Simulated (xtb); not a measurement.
AgCl, triplet, from a rough starting geometry (GFN-xTB shapes and energies of metal compounds can be far from the true ones) (the triplet is an excited state: AgCl's ground state is a closed-shell singlet).

Input for xtb:
```
$ xtb mol.xyz --gfn 2 --uhf 2 --opt vtight --json

# file mol.xyz
2

Ag    -0.68988725    -0.60093423    -0.67097676
Cl     0.70025616     0.55257737     0.68991348
```

Task: What does this run give for the dipole moment, total energy at the end of the optimisation?

Result: 
| Property | Result |
|---|---|
| dipole moment | 0.18 D |
| total energy at the end of the optimisation | -8.3442 Eh |
